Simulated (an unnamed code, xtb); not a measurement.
**C4H5FSi: 8 structures ranked**

8 gas-phase structures of C4H5FSi, from a drawn sample of its isomers (lower ones may exist). Each was relaxed with GFN2-xTB:

A. `C=C1C(=[SiH2])[C@@H]1F`, a singlet
B. `F/[SiH]=C/C1C=C1`, a singlet
C. a singlet given by its coordinates
D. `F[C@@H]1C=C[SiH]=C1`, a singlet
E. a singlet given by its coordinates
F. `C=C=C(F)C=[SiH2]`, a singlet
G. `C=C1C=[SiH][C@@H]1F`, a singlet
H. `FC1=[SiH]CC=C1`, a singlet

E (Å):

```xyz
11

C    -1.3602   -0.4904   -0.8143
C    -0.9765    0.5982   -0.1720
C    -0.1462    0.7121    1.0212
C    -0.0909    2.0367    1.2484
F    -2.1432   -0.4299   -1.9147
Si   -1.1729    2.4990   -0.2438
H    -1.1143   -1.5148   -0.5610
H     0.2982   -0.1043    1.5699
H     0.4310    2.5328    2.0499
H    -0.5173    3.1782   -1.3569
H    -2.5089    3.0204    0.0316
```

Close contacts (Å): C1–C2 1.32, C1–F5 1.35, C2–C3 1.46, C2–Si6 1.91, C3–C4 1.35, C4–Si6 1.90, C1–H7 1.08, C3–H8 1.08, C4–H9 1.08, Si6–H10 1.46, Si6–H11 1.46.

C (Å):

```xyz
11

C    -0.8318   -0.6087   -0.7547
C    -1.3555    0.3006    0.0585
C    -0.8693    1.6613    0.1814
C    -1.5610    2.5256    0.9232
F    -1.1547    3.8118    1.0540
Si    0.6368    2.2576   -0.8203
H    -1.2218   -1.6112   -0.8079
H     0.0012   -0.3859   -1.4022
H    -2.1964    0.0329    0.6894
H     1.6802    1.8521    0.1679
H    -2.4706    2.3406    1.4793
```

Close contacts (Å): C1–C2 1.33, C2–C3 1.45, C3–C4 1.33, C3–Si6 1.90, C4–F5 1.36, C1–H7 1.08, C1–H8 1.08, C2–H9 1.08, C4–H11 1.08, Si6–H10 1.49.

Q: Estimate their order in r2SCAN-D4/def2-SVP//GFN2-xTB energy at these geometries, lowest first.

A: Calculated order at r2SCAN-D4/def2-SVP//GFN2-xTB: E (0.0), H (16.3), D (30.7), B (78.6), G (113.9), C (124.0), F (127.0), A (160.1) kJ/mol. Less than 1 kcal/mol parts C and F, so the order within that pair means little.

Energies above the lowest of each column, in kJ/mol; the last columns are at r2SCAN-D4/def2-SVP geometries and were run for some of them only (a dash: not run or not comparable):

```
structure  GFN2-xTB  HF/STO-3G  r2SCAN-D4/def2-SVP//GFN2-xTB  r2SCAN-D4/def2-SVP  CCSD(T)/def2-SVP + ΔMP2/def2-TZVPP
        E       1.4        0.0                           0.0                 0.0                                 0.0
        H       0.0       51.2                          16.3                 4.9                                24.4
        D      26.1       90.8                          30.7                29.6                                24.5
        B      25.2      323.3                          78.6                78.6                                   –
        G      74.0      200.4                         113.9                   –                                   –
        C      74.8      132.0                         124.0                   –                                   –
        F      79.3      281.3                         127.0                   –                                   –
        A      77.2      280.7                         160.1                   –                                   –
```

CCSD(T)/def2-SVP + ΔMP2/def2-TZVPP puts E lowest of those it was run on; GFN2-xTB picks H. Some further structures that were screened fall inside this span and aren't listed. Flexible structures stand in one conformer each, not always the lowest. Frequencies (r2SCAN-D4/def2-SVP) were run for D, E, H alone. ΔMP2 is the change of the MP2 energy from the smaller to the larger basis.

Over these structures GFN2-xTB departs from r2SCAN-D4/def2-SVP//GFN2-xTB by 22.5 kJ/mol on average once a common shift is removed. The r2SCAN-D4/def2-SVP//GFN2-xTB energy: about 5.9 s on a shared host (unnamed code, xtb 6.7.1).

Hardware for the timed runs behind this: 2 threads of AMD EPYC (Zen 3). The machines were shared with other jobs.
